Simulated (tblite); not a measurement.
Parent: `[CH3:1][O:2][C@@H:3]([F:4])[SiH2:5][SiH3:6]` with C1–O2–C3–F4 66°, O2–C3–Si5–Si6 -46°, C2H9FOSi2.

Computed geometry: GFN2-xTB, gas phase. One conformer each, not checked by frequencies here.

```json
{"coordinate of the parent": "C1–O2", "value": "1.416 Å"}
{"coordinate of the parent": "O2–C3", "value": "1.376 Å"}
{"coordinate of the parent": "C3–F4", "value": "1.399 Å"}
{"coordinate of the parent": "C3–Si5", "value": "1.925 Å"}
{"coordinate of the parent": "Si5–Si6", "value": "2.312 Å"}
{"coordinate of the parent": "C1–O2–C3", "value": "115.5°"}
{"coordinate of the parent": "O2–C3–F4", "value": "109.6°"}
{"coordinate of the parent": "O2–C3–Si5", "value": "104.5°"}
{"coordinate of the parent": "F4–C3–Si5", "value": "110.0°"}
{"coordinate of the parent": "C3–Si5–Si6", "value": "105.4°"}
```

Problem. How does the shared frame change in `[CH3:1][O:2][C@@H:3]([F:4])[SiH2:5][SiH2:6][CH2:7][F:8]` with C1–O2–C3–F4 67°, O2–C3–Si5–Si6 51°, C3–Si5–Si6–C7 21°, Si5–Si6–C7–F8 43°, C3H10F2OSi2? Atoms pair as C1 = C1, O2 = O2, C3 = C3, F4 = F4, Si5 = Si5, Si6 = Si6 (parent first).

Solution. 
```
    parent    relative  value in the relative  change
     C1–O2       C1–O2                1.416 Å   0.000
     O2–C3       O2–C3                1.379 Å  +0.003
     C3–F4       C3–F4                1.394 Å  -0.005
    C3–Si5      C3–Si5                1.927 Å  +0.002
   Si5–Si6     Si5–Si6                2.319 Å  +0.007
  C1–O2–C3    C1–O2–C3                 115.0°    -0.5
  O2–C3–F4    O2–C3–F4                 109.8°    +0.2
 O2–C3–Si5   O2–C3–Si5                 104.7°    +0.2
 F4–C3–Si5   F4–C3–Si5                 110.7°    +0.7
C3–Si5–Si6  C3–Si5–Si6                 106.4°    +1.0
```

Of the parent's bonds, Si5–Si6 changes most (+0.007 Å). Bonds of the relative outside the shared frame: Si6–C7 1.927, C7–F8 1.385 Å. Point group C1 → C1.

Of two timed runs behind this (GFN2-xTB geometry optimisation; inputs of 15 to 18 atoms), the shorter took 1 s of wall time and the longer 1.2 s, on one thread of Arm Neoverse N1. The hosts were shared, so the times are rough.
